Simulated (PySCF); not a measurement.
Geometry:
```csv
atom,x (Å),y (Å),z (Å)
C1,-2.527,0.703,-0.272
C2,-1.209,-0.050,-0.357
C3,-0.383,0.034,0.925
Si4,1.267,-0.889,0.855
Si5,2.668,0.018,-0.798
H6,-2.362,1.775,-0.074
H7,-3.102,0.621,-1.207
H8,-3.157,0.312,0.543
H9,-1.403,-1.109,-0.601
H10,-0.618,0.342,-1.204
H11,-0.172,1.088,1.178
H12,-0.958,-0.370,1.778
H13,1.038,-2.338,0.546
H14,1.968,-0.807,2.177
H15,2.040,-0.102,-2.152
H16,3.992,-0.677,-0.832
H17,2.903,1.471,-0.524
```

Geometry: PBE0-D3(BJ)/def2-SVP; GIAO shifts from PySCF, gas phase, non-relativistic, averaged over equivalent atoms.

At PBE0/pcSseg-1 (159 basis functions, 17 s wall time on 1 thread of an Arm Neoverse V1, shared host):
```tsv
atoms	δ (ppm)
C2	23.0
C1	20.3
C3	12.4
Si4	-67.0
Si5	-109.6
H13/H14	3.94
H15/H16/H17	3.49
H9/H10	1.22
H6/H7/H8	1.07
H11/H12	0.67
```

Referencing at the same level of theory: $^{13}$C (σ = 184.41 ppm) and $^{29}$Si (σ = 351.99 ppm) and $^{1}$H (σ = 31.27 ppm) vs TMS.

Problem. Predict the values at wB97X-D/pcSseg-2 on the same geometry.

Solution. 
| atoms | δ at wB97X-D/pcSseg-2 | change |
| --- | --- | --- |
| C2 | 23.8 | +0.8 |
| C1 | 20.8 | +0.5 |
| C3 | 13.3 | +0.9 |
| Si4 | -67.7 | -0.7 |
| Si5 | -111.3 | -1.7 |
| H13/H14 | 3.94 | +0.00 |
| H15/H16/H17 | 3.49 | +0.00 |
| H9/H10 | 1.36 | +0.14 |
| H6/H7/H8 | 1.03 | -0.04 |
| H11/H12 | 0.75 | +0.08 |

References, each an isolated molecule treated in the same way: TMS for $^{13}$C (σref 184.42), $^{29}$Si (σref 340.70), $^{1}$H (σref 31.36).

The largest change is at Si5 (silicon bonded to Si, 3 H). Cost: 362 basis functions, 84 s wall time on 1 thread of an Arm Neoverse V1, shared host. The order of the carbon signals is the same at both levels.
